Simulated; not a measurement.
**Energy profile**

The step: C₂H₇ClSi (CC[SiH2]Cl) → SiH₃Cl ([SiH3][Cl]) + C₂H₄ (C=C); bonds formed: Si1–H4; bonds broken: Si1–C2, C3–H4 (atoms numbered as in the saddle structure below).

| atom | x (Å) | y (Å) | z (Å) |
| --- | --- | --- | --- |
| Si1 | -0.6404 | 0.9382 | 0.0232 |
| C2 | 1.1243 | -0.2661 | -0.2637 |
| C3 | 0.1795 | -1.2138 | 0.1471 |
| H4 | -1.2220 | -0.4897 | 0.4130 |
| H5 | -0.8673 | 0.6772 | -1.4129 |
| H6 | -0.1033 | 1.1302 | 1.3858 |
| Cl7 | -1.6377 | 2.8134 | -0.0085 |
| H8 | 1.8721 | 0.0716 | 0.4410 |
| H9 | 1.3945 | -0.2110 | -1.3095 |
| H10 | 0.1889 | -1.5840 | 1.1665 |
| H11 | -0.2884 | -1.8661 | -0.5821 |

Electronic energies by CCSD(T) at an estimated basis limit (MP2 extrapolated from triple and quadruple zeta, plus CCSD(T) − MP2 in triple zeta), on PBE0-D4/def2-TZVP structures; C$_{2}$H$_{7}$ClSi, closed shell; no counterpoise correction. Program: an electronic-structure code. Basis: def2-TZVPP and def2-QZVPP. Cores are frozen in the correlated methods. Extrapolation: Hartree–Fock as exp(−7.88 √X), correlation as X^−2.97.

(1) Give the profile in kcal/mol, counted from the start structure. (An estimate is asked for; the value comes from the calculation.)

No T1 diagnostic of these runs exceeds 0.015. The end structure is not quite a true minimum (one mode of 34i cm⁻¹).

Answers

(1) Computed:
```csv
point,kcal/mol
start structure,0.00
saddle,74.65
end structure,32.35
"separated: SiH$_{3}$Cl (linked as [SiH3][Cl]; Si1, H4, H5, H6, Cl7; singlet) + C$_{2}$H$_{4}$ (linked as [CH2][CH2]; C2, C3, H8, H9, H10, H11; singlet)",34.85
```

For scale, one of the runs: CCSD(T)/def2-TZVPP, 244 basis functions, launched by `dft run in.yaml --threads 4 --pin off --events-out ev --progress --plain --max-ram 9574MiB`. The run took 86 s on 4 CPU threads of an Arm Neoverse V2 (shared host), with 4.6 GiB of host memory at its peak.
